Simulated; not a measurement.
Tb+, configuration [Kr] 4d10 4f9 5s2 5p5 6s1 5d1 (not the ground configuration). Method: Dirac Kohn-Sham, PBE, spin-unpolarised, spherical densities, point nucleus; open shells are shared between the two j in proportion to 2j + 1; computed with a radial shooting solver on a logarithmic mesh with Libxc functionals.

Normalised radial functions P(r) = r R(r) (large component), r in bohr:

r,4f5/2,5d5/2,6p1/2
0.003697,0.0000,0.0001,0.0048
0.00505,0.0000,0.0002,0.0073
0.006955,0.0000,0.0004,0.0112
0.009502,0.0000,0.0009,0.0171
0.01298,0.0001,0.0021,0.0257
0.01773,0.0003,0.0048,0.0372
0.02442,0.0009,0.0107,0.0512
0.03336,0.0027,0.0225,0.0635
0.04558,0.0077,0.0441,0.0670
0.06227,0.0209,0.0793,0.0506
0.08575,0.0540,0.1272,0.0049
0.1172,0.1250,0.1682,-0.0576
0.16,0.2601,0.1654,-0.0967
0.2187,0.4753,0.0769,-0.0596
0.3011,0.7529,-0.0975,0.0566
0.4114,0.9901,-0.2489,0.1424
0.562,1.0790,-0.2384,0.0800
0.7678,0.9773,-0.0198,-0.1063
1.049,0.7522,0.3001,-0.2423
1.444,0.4942,0.5642,-0.1738
1.973,0.2816,0.6519,0.0847
2.696,0.1362,0.5738,0.3784
3.683,0.0542,0.3999,0.5347
5.072,0.0156,0.2040,0.4614
6.929,0.0030,0.0713,0.2536
9.466,0.0003,0.0143,0.0798
12.93,0.0000,0.0014,0.0126

4f5/2: eigenvalue -12.660 eV, 0 radial nodes, <r> = 0.874 bohr, 90 % of the charge inside 1.52 bohr. 5d5/2: eigenvalue -8.111 eV, 2 radial nodes at r = 0.255, 0.784 bohr, <r> = 2.62 bohr, 90 % of the charge inside 4.16 bohr. 6p1/2 (empty): eigenvalue -6.069 eV, 4 radial nodes at r = 0.0880, 0.261, 0.650, 1.81 bohr, <r> = 4.49 bohr, 90 % of the charge inside 6.56 bohr.

Run time: the run behind this took 0.31 s on one thread (processor not recorded).
